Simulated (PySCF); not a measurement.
A mixed set of molecules. Method: TDDFT B3LYP/def2-SVPD, vertical, gas phase, core orbitals frozen in the response in PySCF 2.14.0, density-fitted response routines. Geometries: GFN2-xTB; one conformer of each isolated species. Triplets are in the Tamm–Dancoff approximation. 'Strongest' means the level of largest summed f among the lowest 8 singlets; it needn't be the same kind of state in each. Ions are computed without counter-ions or solvent.

Question: Rank by computed lowest singlet excitation energy, lowest first.
A. `C=CO/C=C\C(Cl)Cl`
B. `C#C[C@@H]1CC[S@@]1=O`
C. `C=CP=C`
D. `CN=C=S`
E. `Cc1cpcc(C=O)p1`
F. `ClC(Cl)[C@H]1C=CCO1`
G. `C[SiH2]P[SiH2]SC`
H. `C=C[P+](C)(C)C`

Answer: E (3.21 eV), C (4.44 eV), D (4.68 eV), B (4.82 eV), G (5.05 eV), A (5.36 eV), F (5.96 eV), H (7.31 eV).

```json
{"SMILES": "Cc1cpcc(C=O)p1", "S1 (eV)": "3.21", "LUMO (eV)": "-3.02", "strongest (eV)": "4.29", "f (S1)": "0.000", "first f ≥ 0.01 (nm)": "334", "S1 mainly": "H-1→L (86%)"}
{"SMILES": "C=CP=C", "S1 (eV)": "4.44", "LUMO (eV)": "-1.96", "strongest (eV)": "4.99", "f (S1)": "0.006", "first f ≥ 0.01 (nm)": "249", "S1 mainly": "H-1→L (99%)"}
{"SMILES": "CN=C=S", "S1 (eV)": "4.68", "LUMO (eV)": "-0.85", "strongest (eV)": "7.43", "f (S1)": "0.001", "first f ≥ 0.01 (nm)": "195", "S1 mainly": "H→L (96%)"}
{"SMILES": "C#C[C@@H]1CC[S@@]1=O", "S1 (eV)": "4.82", "LUMO (eV)": "-0.75", "strongest (eV)": "6.10", "f (S1)": "0.041", "first f ≥ 0.01 (nm)": "257", "S1 mainly": "H→L (93%)"}
{"SMILES": "C[SiH2]P[SiH2]SC", "S1 (eV)": "5.05", "LUMO (eV)": "-0.44", "strongest (eV)": "6.25", "f (S1)": "0.019", "first f ≥ 0.01 (nm)": "246", "S1 mainly": "H→L (92%)"}
{"SMILES": "C=CO/C=C\\C(Cl)Cl", "S1 (eV)": "5.36", "LUMO (eV)": "-0.92", "strongest (eV)": "5.36", "f (S1)": "0.410", "first f ≥ 0.01 (nm)": "231", "S1 mainly": "H→L (95%)"}
{"SMILES": "ClC(Cl)[C@H]1C=CCO1", "S1 (eV)": "5.96", "LUMO (eV)": "-0.48", "strongest (eV)": "5.96", "f (S1)": "0.068", "first f ≥ 0.01 (nm)": "208", "S1 mainly": "H→L (87%)"}
{"SMILES": "C=C[P+](C)(C)C", "S1 (eV)": "7.31", "LUMO (eV)": "-5.45", "strongest (eV)": "7.31", "f (S1)": "0.442", "first f ≥ 0.01 (nm)": "170", "S1 mainly": "H→L (94%)"}
```

H and L stand for HOMO and LUMO.

- `Cc1cpcc(C=O)p1`: Löwdin shares by element: HOMO phosphorus 48%, carbon 26% or more (atoms not listed hold the other 26%); LUMO phosphorus 42%, carbon 25% or more (atoms not listed hold the other 33%).
- `C=CP=C`: Löwdin shares by element: HOMO carbon 66%, phosphorus 23%; LUMO carbon 57%, phosphorus 32%.
- `CN=C=S`: Löwdin shares by element: HOMO sulfur 56%, nitrogen 21%, carbon 16% or more; LUMO carbon 39%, sulfur 31%, nitrogen 23%.
- `C#C[C@@H]1CC[S@@]1=O`: Löwdin shares by element: HOMO oxygen 42%, sulfur 28%, carbon 15% or more; LUMO carbon 40% or more, sulfur 36% (atoms not listed hold the other 24%).
- `C[SiH2]P[SiH2]SC`: Löwdin shares by element: HOMO sulfur 64%, carbon 9% or more, silicon 9% or more, phosphorus 8%; LUMO silicon 32%, sulfur 21%, phosphorus 14% (atoms not listed hold the other 33%).
- `C=CO/C=C\C(Cl)Cl`: Löwdin shares by element: HOMO carbon 52% or more, oxygen 21% (atoms not listed hold the other 27%); LUMO carbon 45% or more, chlorine 23% (atoms not listed hold the other 31%).
- `ClC(Cl)[C@H]1C=CCO1`: Löwdin shares by element: HOMO carbon 43% or more, oxygen 22% (atoms not listed hold the other 35%); LUMO carbon 56% or more, chlorine 11% or more (atoms not listed hold the other 33%).
- `C=C[P+](C)(C)C`: Löwdin shares by element: HOMO carbon 77% or more, phosphorus 5% (atoms not listed hold the other 18%); LUMO carbon 68% or more, phosphorus 9%, hydrogen 5% or more (atoms not listed hold the other 18%).

Timing: 8 timed runs behind this (TDDFT B3LYP/def2-SVPD; inputs of 7 to 18 atoms) took 7.3 to 88 s of wall time each (median 42 s), on one thread of Arm Neoverse N1 or Arm Neoverse V1 (where recorded). Some hosts were shared with other jobs, which can slow a run.
